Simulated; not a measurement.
Values are calculated unless marked as measured or tabulated.
Valence configurations of neutral darmstadtium (all share [Rn]). Level of theory: scalar-relativistic Kohn-Sham, BLYP, spin-polarised, spherical densities, finite nucleus; open shells are filled with parallel spins first (spin-orbit coupling, left out, can overturn this in heavy ions); Fermi nuclear charge, rms radius 6.05 fm (estimated from 0.836 A^(1/3) + 0.57 fm) (a radial shooting solver on a logarithmic mesh with Libxc functionals). Energies are relative to 5f14 6d9 7s1; eigenvalues in eV for spin up.

valence	E (eV)	moment (Bohr magnetons)	e(5f)	e(6d)	e(7p)	e(7s)
5f14 6d8 7s2	-2.171	2	-57.100	-6.925	-	-8.683
5f14 6d9 7s1	0.000	2	-55.526	-5.940	-	-8.261
5f14 6d10	2.895	0	-54.134	-4.806	-	-
5f14 6d9 7s0.5 7p0.5	3.693	2	-56.734	-7.015	-1.605	-9.152
5f14 6d9 7p1	7.537	2	-57.831	-7.965	-2.083	-
5f13.5 6d9 7s1 7p0.5	28.247	3	-60.696	-7.947	-1.673	-9.562
5f13.5 6d9 7p1.5	36.427	3	-62.883	-9.832	-2.594	-
5f13 6d10 7s1	52.669	2	-61.843	-6.508	-	-8.238
5f13 6d8 7s2 7p1	58.002	4	-67.838	-11.190	-2.343	-11.327
5f12 6d9 7s1 7p2	125.70	6	-76.568	-14.034	-3.298	-13.160

A standard periodic table (an extrapolation for this element) lists [Rn] 5f14 6d9 7s1 as the ground configuration; this level of theory puts 5f14 6d8 7s2 lower, by 2.171 eV. The energies are those of spherical high-spin densities, not of single terms.

Timing: 10 timed runs behind this took 0.35 to 0.38 s of wall time each (median 0.37 s), on one thread of Arm Neoverse V2. The hosts were shared with other jobs.
